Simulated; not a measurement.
Mulliken charges of `NBNC=O` from PBE/def2-TZVPP (PBE0-D4/def2-TZVP geometry).

```csv
atom,x (Å),y (Å),z (Å),charge (e)
N1,-0.113,1.077,1.536,-0.284
B2,-0.504,0.199,0.523,0.044
N3,0.443,-0.210,-0.486,-0.150
C4,0.194,-1.063,-1.533,0.144
O5,-0.853,-1.603,-1.768,-0.267
H6,0.808,1.470,1.636,0.147
H7,-0.754,1.376,2.248,0.187
H8,-1.617,-0.217,0.484,0.020
H9,1.391,0.136,-0.466,0.127
H10,1.088,-1.217,-2.170,0.033
```

Problem. By hand: the dipole of these point charges (1 e Å = 4.8032 D).

Solution. Σ q r = (0.357, 0.455, 0.451) e Å, of length 0.733 e Å = 3.52 D.

Problem. How does the dipole of the full density compare? (Estimate.)

Solution. The program gave: (0.666, 0.600, 0.501) e Å, 4.93 D; the point charges give 0.71 times that, at 12° from its direction.

Point charges leave out the atoms' own dipoles, such as those of lone pairs, and Mulliken's split depends on the basis, so the two needn't agree.

Wall-clock times of runs on this molecule (10 atoms): PBE0-D4/def2-TZVPP single point, 5.5 s; PBE0-D4/def2-TZVP relaxation, 46 s; PBE0-D4/def2-TZVP vibrational analysis, 4.6 min. They ran on 2 threads of Arm Neoverse N1. The hosts were shared, and the program was a development build.
